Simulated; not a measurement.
Species: Db XI. Configuration: [Rn] 5f9. Method: scalar-relativistic Kohn-Sham, r2SCAN, spin-polarised, spherical densities, finite nucleus; open shells are filled with parallel spins first (spin-orbit coupling, left out, can overturn this in heavy ions); meta-GGA in the generalised Kohn-Sham scheme; Fermi nuclear charge, rms radius 5.96 fm (estimated from 0.836 A^(1/3) + 0.57 fm); computed with a radial shooting solver on a logarithmic mesh with Libxc functionals.

Radial electron density D(r) = 4 pi r^2 rho(r):

| r (bohr) | D(r) (e/bohr) | spin D(r) |
|---|---|---|
| 0.0004774 | 19.43 | -0.0000257 |
| 0.0006368 | 27.51 | -0.0000361 |
| 0.0008425 | 38.03 | -0.0000493 |
| 0.001124 | 52.13 | -0.0000667 |
| 0.001487 | 69.34 | -0.0000873 |
| 0.001983 | 90.41 | -0.000112 |
| 0.002645 | 113.6 | -0.000139 |
| 0.0035 | 135.5 | -0.000168 |
| 0.004668 | 152.8 | -0.000206 |
| 0.006225 | 160.0 | -0.000274 |
| 0.008237 | 154.9 | -0.000421 |
| 0.01099 | 142.3 | -0.000751 |
| 0.01454 | 137.2 | -0.00135 |
| 0.01939 | 155.2 | -0.00226 |
| 0.02586 | 193.3 | -0.00307 |
| 0.03421 | 215.5 | -0.00224 |
| 0.04563 | 195.0 | 0.00805 |
| 0.06086 | 170.3 | 0.0655 |
| 0.08053 | 194.8 | 0.287 |
| 0.1074 | 209.1 | 0.910 |
| 0.1421 | 157.7 | 1.91 |
| 0.1895 | 144.6 | 2.50 |
| 0.2528 | 159.2 | 1.34 |
| 0.3345 | 100.1 | -0.0500 |
| 0.4461 | 61.03 | 2.25 |
| 0.5903 | 58.17 | 6.93 |
| 0.7873 | 37.90 | 7.48 |
| 1.05 | 20.95 | 3.80 |
| 1.389 | 9.125 | 0.893 |
| 1.853 | 1.739 | 0.0546 |
| 2.472 | 0.09990 | -0.00144 |
| 3.27 | 0.001399 | -0.0000726 |

D(r) has 5 maxima, at r = 0.00633, 0.0345, 0.0992, 0.237, 0.515 bohr, and minima at 0.0137, 0.0614, 0.171, 0.476 bohr, inside which lie 1.79, 10.65, 30.26, 63.65 electrons.

Run time: the run behind this took 0.26 s of wall time on one thread (processor not recorded).
